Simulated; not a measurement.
The gradient vanishes at this geometry of [GeI2]+ (point group C2v).

```xyz
3

Ge    -0.0451     0.0758     0.7785
I      1.1119    -1.8683    -0.1481
I     -1.0668     1.7927    -0.6305
```
Charge +1, spin multiplicity 2.

Is this stationary point a minimum or a saddle point for PBE0/def2-TZVP with def2 ECPs, unrestricted? Give the evidence from the Hessian.

Minimum. Vibrational wavenumbers (cm⁻¹): 68, 216, 294. At this point <S²> = 0.76. Spin–orbit coupling is left out, which matters for heavy atoms.
